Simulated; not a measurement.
Reactions of C2H8GeO, SMILES `C[O][GeH2][CH3]`.

Computed with an electronic-structure code on PBE0-D4/def2-TZVP structures; ΔE is electronic, products minus reactants. CCSD(T)/CBS is the MP2 limit (def2-TZVPP, def2-QZVPP) plus CCSD(T) − MP2 in def2-TZVPP, frozen cores. This one scheme is used for every species. DFT in def2-TZVPP. No spin–orbit coupling; open shells (•) take unrestricted orbitals. def2 core potentials past Kr. For Br, Ge, I outer-core shells are correlated without core-valence functions, which leaves a few kJ/mol of doubt a bond. Scalar relativity is left out up to krypton. Each species was taken in one conformer, which may not be the lowest.

| reaction | CCSD(T)/CBS(def2) (kJ/mol) |
| --- | --- |
| `C[O][GeH2][CH3]` + `C=C(Cl)I` → `C[O][GeH2][I]` + `C=C(C)Cl` | -117 |
| `C[O][GeH2][CH3]` + `N[SiH](S)Cl` → `C[O][GeH2][Cl]` + `C[SiH](N)S` | 28 |
| `C[O][GeH2][CH3]` + `O[SiH](O)F` → `CO[SiH](O)F` + `C[O][GeH3]` | 99 |
| `C[O][GeH2][CH3]` → `[CH3][GeH3]` + `C=O` | ? |
| `C[O][GeH2][CH3]` → `[CH3][GeH2]`• + `C[O]`• | 413 |
| `C[O][GeH2][CH3]` + H₂S → `[CH3][GeH2][SH]` + CH₃OH | ? |
| `C[O][GeH2][CH3]` + `[AlH2][CH2]CBr` → `C[O][GeH2][AlH2]` + `CCCBr` | 10 |
| `C[O][GeH2][CH3]` → `[CH3]`• + `[CH3][GeH2][O]`• | 412 |
| `C[O][GeH2][CH3]` + HI → `C[O][GeH2][I]` + CH₄ | -94 |
| `C[O][GeH2][CH3]` + `NCS` → `C[O][GeH2][SH]` + `CCN` | ? |

Q: Fill in the missing values. (An estimate is asked.)

A: Computed: `C[O][GeH2][CH3]` → `[CH3][GeH3]` + `C=O`: +137.3 kJ/mol; `C[O][GeH2][CH3]` + H₂S → `[CH3][GeH2][SH]` + CH₃OH: -17.1 kJ/mol; `C[O][GeH2][CH3]` + `NCS` → `C[O][GeH2][SH]` + `CCN`: -74.7 kJ/mol.

Largest T1 diagnostic: 0.019, for `C[O]`•.

Wall-clock times of runs on species here (2 to 12 atoms): PBE0-D4/def2-TZVPP single point (27 runs), 0.25 to 15 s each; PBE0-D4/def2-TZVP vibrational analysis (22 runs), 1.7 s to 6.6 min each. They ran on 2 to 4 threads of various AMD EPYC, Arm Neoverse and Intel Xeon processors (where recorded). Some hosts were shared, so the times are rough. The program was a development build.
